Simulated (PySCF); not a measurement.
A mixed set of molecules. The calculation used TDDFT CAM-B3LYP/def2-SVPD, vertical, gas phase, core orbitals frozen in the response in PySCF. Geometries: GFN2-xTB; one conformer of each isolated species. Triplets are in the Tamm–Dancoff approximation. 'Strongest' means the level of largest summed f among the lowest 8 singlets; it needn't be the same kind of state in each.

Task: Rank by computed lowest singlet excitation energy, highest first.
A. `CC1=NN(C)CC1`
B. `FC1=CC[C@@H](F)[C@]1(F)Cl`
C. `CC1=C(F)CO[SiH2]O1`
D. `O=C(O)[C@]1(CF)C[SiH2]1`
E. `CCC[P@@](C)(=O)O`
F. `[H]/N=C\C=N\C(C)C`

Result: E (7.49 eV), B (6.40 eV), C (5.96 eV), D (5.82 eV), A (5.28 eV), F (4.12 eV).

```
                   SMILES  S1 (eV)  T1 (eV)  f (strongest)  first f ≥ 0.01 (nm)  gap (eV)  S1 mainly
         CCC[P@@](C)(=O)O     7.49     7.30           0.06                  165     10.24  H→L (85%)
FC1=CC[C@@H](F)[C@]1(F)Cl     6.40     4.16           0.18                  194      9.40  H→L (92%)
       CC1=C(F)CO[SiH2]O1     5.96     4.25           0.27                  193      8.92  H→L (91%)
  O=C(O)[C@]1(CF)C[SiH2]1     5.82     4.65           0.15                  213      8.83  H→L (41%)
             CC1=NN(C)CC1     5.28     3.64           0.11                  235      8.19  H→L (71%)
        [H]/N=C\C=N\C(C)C     4.12     3.43           0.33                  206      8.31  H→L (95%)
```

H and L stand for HOMO and LUMO.

Run times: 6 timed runs behind this (TDDFT CAM-B3LYP/def2-SVPD; inputs of 13 to 18 atoms) took 63 s to 1.9 min of wall time each (median 92 s), on one thread of various AMD EPYC and Arm Neoverse processors (where recorded). Some hosts were shared with other jobs.
